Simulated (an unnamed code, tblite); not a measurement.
Isomers of Si₆C₃ (singlet), found by a short tight-binding search and relaxed with B3LYP-D4/def2-SVP in the unnamed code.

The xTB rows come from tblite. Correlated methods freeze 33 core orbitals.

Run but left out: HF/def2-SVP (A: restricted singlet, unstable towards broken spin symmetry).

A: The restricted singlet is unstable towards broken spin symmetry in Hartree–Fock (as tested in another run); at PBE-D4/def2-TZVP, revPBE-D4/def2-TZVP, r2SCAN-D4/def2-TZVP, PBE0-D4/def2-TZVP and others this wasn't settled. At CCSD(T)/def2-SVP T1 of the charge 0 singlet is large (up to 0.036), so the single-reference result is doubtful. At CCSD(T)/def2-SVP the restricted singlet (for correlated methods, its reference) is unstable: a solution with broken spin symmetry lies lower. B: The restricted singlet is unstable towards broken spin symmetry in Hartree–Fock (as tested in another run); at PBE-D4/def2-TZVP, revPBE-D4/def2-TZVP, r2SCAN-D4/def2-TZVP, PBE0-D4/def2-TZVP and others this wasn't settled. At CCSD(T)/def2-SVP T1 of the charge 0 singlet is large (up to 0.032), so the single-reference result is doubtful. At CCSD(T)/def2-SVP the restricted singlet (for correlated methods, its reference) is unstable: a solution with broken spin symmetry lies lower. C: The restricted singlet is unstable towards broken spin symmetry in Hartree–Fock (as tested in another run); at revPBE-D4/def2-TZVP, r2SCAN-D4/def2-TZVP, PBE0-D4/def2-TZVP, CAM-B3LYP-D4/def2-TZVP this wasn't settled. At CCSD(T)/def2-SVP T1 of the charge 0 singlet is large (up to 0.022), so the single-reference result is doubtful. At CCSD(T)/def2-SVP the restricted singlet (for correlated methods, its reference) is unstable: a solution with broken spin symmetry lies lower.

Other spin states weren't relaxed.

A:

| atom | x (Å) | y (Å) | z (Å) |
| --- | --- | --- | --- |
| Si1 | -1.806 | 0.798 | 1.144 |
| Si2 | 1.604 | 1.837 | -0.403 |
| Si3 | 0.133 | 2.118 | 1.664 |
| Si4 | -1.538 | -1.497 | 1.006 |
| Si5 | 0.214 | -2.663 | -0.371 |
| Si6 | 0.936 | 0.262 | -2.256 |
| C7 | 0.284 | -1.076 | -1.238 |
| C8 | -0.166 | -0.545 | 0.043 |
| C9 | 0.339 | 0.765 | 0.412 |

B:

```xyz
9

Si   -0.7158   -2.9831   -0.1417
Si   -2.3989    1.0698    0.8139
Si    0.1098    2.0112    1.2713
Si    1.6830    2.7469   -0.4698
Si   -1.7789   -0.7995   -0.3038
Si    1.1770    0.5528   -0.4815
C    -0.6208    0.6164    0.1394
C     0.8229   -2.0434   -0.3466
C     1.7218   -1.1711   -0.4811
```

C:

```
atom   x (Å)   y (Å)   z (Å)
 Si1  -1.681   1.042   1.257
 Si2  -1.107  -0.168  -2.058
 Si3   2.102   0.964   0.007
 Si4   0.869   0.121   2.003
 Si5   1.428  -1.080  -1.254
 Si6  -1.541  -1.267   0.196
  C7   0.296   0.522  -0.141
  C8   0.779  -0.880   0.459
  C9  -1.145   0.745  -0.469
```

Task: Estimate their order by electronic energy at PBE0-D4/def2-TZVP, counted from the lowest.

Result: C (0.0) < B (60.4) < A (61.0), in kJ/mol. Gaps under about 2 kJ/mol are ties within the noise of geometry and basis.

Task: Do the other levels pick the same lowest one?

Result: Not GFN1-xTB, GFN2-xTB. Energies above each level's lowest (kJ/mol):

```csv
level,A,B,C
GFN1-xTB,0.0,55.6,36.0
GFN2-xTB,0.0,141.8,133.6
PBE-D4/def2-TZVP,39.4,44.8,0.0
revPBE-D4/def2-TZVP,48.8,58.9,0.0
r2SCAN-D4/def2-TZVP,33.4,15.9,0.0
PBE0-D4/def2-TZVP,61.0,60.4,0.0
CAM-B3LYP-D4/def2-TZVP,42.2,18.8,0.0
MP2/def2-SVP,49.9,88.5,0.0
CCSD/def2-SVP,25.8,16.7,0.0
CCSD(T)/def2-SVP,16.9,19.7,0.0
```
Point groups (tolerance 0.1 Å): A not assigned, B not assigned, C Cs. Lower isomers may exist.

Wall-clock times with 9 atoms in the input: revPBE-D4/def2-TZVP single point in the unnamed code (3 runs), 7 to 7.5 s each on 4 threads; PBE-D4/def2-TZVP single point in the unnamed code (3 runs), 7 to 8.5 s each on 4 threads; r2SCAN-D4/def2-TZVP single point in the unnamed code (3 runs), 16 to 19 s each on 4 threads; PBE0-D4/def2-TZVP single point in the unnamed code (3 runs), 16 to 21 s each on 4 threads; CAM-B3LYP-D4/def2-TZVP single point in the unnamed code (3 runs), 18 to 22 s each on 4 threads; CCSD(T)/def2-SVP single point in the unnamed code (3 runs), 23 to 28 s each on 4 threads. They ran on Arm Neoverse V1. The hosts were shared, and the unnamed code was a development build.
